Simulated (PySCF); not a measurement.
Isomers of C7H11FSSi.

All values: PBE0/pcSseg-1 (PySCF) at GFN2-xTB geometries, gas phase, one conformer each.

Task: Rank by the highest IAO charge on any atom, highest value first.
A. `[CH3:1][C:2]#[C:3][C@@:4]1([F:5])[CH2:6][S:7][SiH2:8][C@@H:9]1[CH3:10]` with C3–C4–C6–S7 169°, C4–C6–S7–Si8 -15°, C6–S7–Si8–C9 -11°, S7–Si8–C9–C10 157°
B. `[CH3:1][C:2]#[C:3][C@:4]([CH3:5])([SiH3:6])[C:7](=[S:8])[CH2:9][F:10]` with C3–C4–C7–S8 -151°, C4–C7–C9–F10 37°
C. `[CH3:1][CH2:2][CH2:3][c:4]1[cH:5][c:6]([SiH3:7])[s:8][c:9]1[F:10]` with C1–C2–C3–C4 -64°, C2–C3–C4–C5 101°
D. `[CH2:1]=[CH:2][Si@@H:3]([S:4][CH3:5])[C:6]1=[CH:7][CH2:8][C@H:9]1[F:10]` with C1–C2–Si3–S4 -171°, C2–Si3–S4–C5 -171°, C2–Si3–C6–C7 54°

Result: D (+0.818 e), A (+0.689 e), B (+0.638 e), C (+0.616 e).

All values together:

| SMILES | μ (D) | HOMO (eV) | LUMO (eV) | lowest IAO charge (e) | highest IAO charge (e) | lowest Hirshfeld charge (e) | highest Hirshfeld charge (e) |
| --- | --- | --- | --- | --- | --- | --- | --- |
| CC#C[C@@]1(F)CS[SiH2][C@@H]1C | 3.66 | -6.73 | 0.09 | -0.438 (C) | +0.689 (Si) | -0.124 (C) | +0.310 (Si) |
| CC#C[C@](C)([SiH3])C(=S)CF | 2.24 | -6.47 | -2.25 | -0.435 (C) | +0.638 (Si) | -0.120 (C) | +0.325 (Si) |
| CCCc1cc([SiH3])sc1F | 1.51 | -6.70 | -0.73 | -0.443 (C) | +0.616 (Si) | -0.135 (C) | +0.304 (Si) |
| C=C[Si@@H](SC)C1=CC[C@H]1F | 2.40 | -6.74 | -0.93 | -0.500 (C) | +0.818 (Si) | -0.138 (C) | +0.326 (Si) |

Conformers: `[CH3:1][C:2]#[C:3][C@@:4]1([F:5])[CH2:6][S:7][SiH2:8][C@@H:9]1[CH3:10]` with C3–C4–C6–S7 169°, C4–C6–S7–Si8 -15°, C6–S7–Si8–C9 -11°, S7–Si8–C9–C10 157°; `[CH3:1][C:2]#[C:3][C@:4]([CH3:5])([SiH3:6])[C:7](=[S:8])[CH2:9][F:10]` with C3–C4–C7–S8 -151°, C4–C7–C9–F10 37°; `[CH3:1][CH2:2][CH2:3][c:4]1[cH:5][c:6]([SiH3:7])[s:8][c:9]1[F:10]` with C1–C2–C3–C4 -64°, C2–C3–C4–C5 101°; `[CH2:1]=[CH:2][Si@@H:3]([S:4][CH3:5])[C:6]1=[CH:7][CH2:8][C@H:9]1[F:10]` with C1–C2–Si3–S4 -171°, C2–Si3–S4–C5 -171°, C2–Si3–C6–C7 54°.

Time and hardware: 4 timed runs behind this (PBE0/pcSseg-1 NMR shielding; inputs of 21 atoms) needed 72 s to 3 min of wall time each, on one thread of various Arm Neoverse and Intel Xeon processors. The hosts were shared with other jobs.
